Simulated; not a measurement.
Reactions of `S=C=[N][GeH3]`.

Computed with an electronic-structure code on PBE0-D4/def2-TZVP structures; ΔE is electronic, products minus reactants. CCSD(T)/CBS adds triple-zeta CCSD(T) − MP2 to the extrapolated MP2 energy (def2 sets, frozen cores). This one scheme is used for every species. DFT in def2-TZVPP. Elements past krypton have def2 core potentials. For Ge, In, Te outer-core shells are correlated without core-valence functions, which leaves a few kJ/mol of doubt a bond. Scalar relativity is left out up to krypton. Each species was taken in one conformer, which may not be the lowest. Close contacts that the SMILES don't draw, and that count in the energies: Cl···B 2.08 Å in `BC(C)(F)Cl`; Cl···B 2.11 Å in `B[C](F)(Cl)[GeH3]`.

```
                                                           reaction  CCSD(T)/CBS(def2) (eV)
           `S=C=[N][GeH3]` + `NB(O)F` → `OB(F)[NH][GeH3]` + `N=C=S`                       ?
          `S=C=[N][GeH3]` + `CC(O)=S` → `CC(=S)[O][GeH3]` + `N=C=S`                       ?
    `S=C=[N][GeH3]` + `O[SiH](O)O` → `O[SiH](O)[O][GeH3]` + `N=C=S`                    0.15
      `S=C=[N][GeH3]` + `C=NC(=C)C` → `C=N[C](=C)[GeH3]` + `CN=C=S`                    0.99
    `S=C=[N][GeH3]` + `BC(C)(F)Cl` → `B[C](F)(Cl)[GeH3]` + `CN=C=S`                       ?
        `S=C=[N][GeH3]` + `CO[SiH2]C` → `CO[SiH2][GeH3]` + `CN=C=S`                    1.07
   `S=C=[N][GeH3]` + `CN[SiH2]Cl` → `Cl[SiH2][NH][GeH3]` + `CN=C=S`                    0.20
              `S=C=[N][GeH3]` + `N=CF` → `N=[C](F)[GeH3]` + `N=C=S`                    0.71
             `S=C=[N][GeH3]` + `OC[TeH]` → `OC[Te][GeH3]` + `N=C=S`                   -0.15
`S=C=[N][GeH3]` + `C[N](C)[InH2]` → `C[N]([GeH3])[InH2]` + `CN=C=S`                    0.30
```

Question: Fill in the missing values. (Estimate.)

Answer: The calculation gave: `S=C=[N][GeH3]` + `NB(O)F` → `OB(F)[NH][GeH3]` + `N=C=S`: +0.37 eV; `S=C=[N][GeH3]` + `CC(O)=S` → `CC(=S)[O][GeH3]` + `N=C=S`: +0.55 eV; `S=C=[N][GeH3]` + `BC(C)(F)Cl` → `B[C](F)(Cl)[GeH3]` + `CN=C=S`: +1.19 eV.

Largest T1 diagnostic: 0.019, for `N=C=S`.

Wall-clock times of runs on species here (4 to 12 atoms): PBE0-D4/def2-TZVPP single point (23 runs), 0.75 to 17 s each on 2 to 4 threads, plus one NVIDIA H100 GPU for one of the runs; PBE0-D4/def2-TZVP vibrational analysis (17 runs), 18 s to 4.2 min each on 2 to 4 threads, plus one NVIDIA H100 GPU for one of the runs. They ran on various AMD EPYC, Arm Neoverse and Intel Xeon processors (where recorded). Some hosts and some GPUs were shared, and the program was a development build.
